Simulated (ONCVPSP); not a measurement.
**revPBE ONCV dataset for neptunium, scalar-relativistic all-electron reference.**

ONCVPSP 4.0.1 was run on this input:

```
# ATOM AND REFERENCE CONFIGURATION
# atsym  z   nc   nv     iexc    psfile
  Np 93.00   13    3  -102130      upf
#
#   n    l    f
    1    0    2.00
    2    0    2.00
    2    1    6.00
    3    0    2.00
    3    1    6.00
    3    2   10.00
    4    0    2.00
    4    1    6.00
    4    2   10.00
    4    3   14.00
    5    0    2.00
    5    1    6.00
    5    2   10.00
    5    3    4.00
    6    0    2.00
    6    1    6.00
#
# PSEUDOPOTENTIAL AND OPTIMIZATION
# lmax
    3
#
#   l,   rc,      ep,       ncon, nbas, qcut
    0    1.85    0.00    4    7    6.30
    1    2.15    0.00    5    9    6.30
    2    2.25    0.03    4    9    4.00
    3    1.85    0.00    4    9    7.70
#
# LOCAL POTENTIAL
# lloc, lpopt,  rc(5),   dvloc0
    3    5    1.85    0.00
#
# VANDERBILT-KLEINMAN-BYLANDER PROJECTORs
# l, nproj, debl
    0    2    1.10
    1    2    3.10
    2    3    2.10
    3    0    0.80
#
# MODEL CORE CHARGE
# icmod, fcfact, rcfact
    0    0.00    0.00
#
# LOG DERIVATIVE ANALYSIS
# epsh1, epsh2, depsh
   -4.00    5.00    0.02
#
# OUTPUT GRID
# rlmax, drl
    6.00    0.01
#
# TEST CONFIGURATIONS
# ncnf
    4
# nvcnf
#   n    l    f
    5
    5    3    4.00
    6    0    2.00
    6    1    6.00
    6    2    1.00
    7    0    2.00
#
    5
    5    3    4.00
    6    0    2.00
    6    1    6.00
    6    2    1.00
    7    0    1.00
#
    4
    5    3    4.00
    6    0    2.00
    6    1    6.00
    6    2    1.00
#
    5
    5    3    4.00
    6    0    2.00
    6    1    6.00
    6    2    1.00
    7    1    1.00
#
```

Command:

```bash
oncvpsp.x < Np.dat > Np.out
```

Output (shortened: citation, most of the input echo, consistency checks and plot data are left out):

```
[... start of the log left out ...]
    4    0    2.00    -5.4360316E+01
    4    1    6.00    -4.1504024E+01
    4    2   10.00    -2.8809286E+01
    4    3   14.00    -1.5425024E+01
    5    0    2.00    -1.2821880E+01
    5    1    6.00    -8.8302166E+00
    5    2   10.00    -4.6892287E+00
    5    3    4.00    -9.9279030E-01
    6    0    2.00    -2.6793123E+00
    6    1    6.00    -1.7128344E+00

Reference configufation results
  iterations    23
  all-electron total energy (Ha)   -2.87665023D+04

Begin loop to  construct optimized pseudo wave functions
and semi-local pseudopoentials for all angular momenta

WARNING wellstate: negative energy specified for n= 7 l=  0
WARNING scattering state with energy  0.25000000
WARNING will be used for the first projector

   Wellstate for l =  0  n =  8
     eigenvalue =   0.2500
     asymptotic potential =   0.7500
     half-point radius =  3.1071

Calculating optimized projector #   1

 for l=   0

    Fraction of norm inside rc  0.835753
    Optimizing pswf for qcut=   6.31 a_B^-1,  ecut=  19.89 Ha
    Residual kinetic energy error=  1.10D-05 Ha
 ERROR pspot:  first pseudo wave function has node,          program will stop
 ERROR pspot: try changing psp parameters for this l
```

The run stopped because the optimised pseudo-wave of the first projector has a node, so the radial equation cannot be inverted for a potential.

The run took about 1.2 s on one core of a shared server CPU.
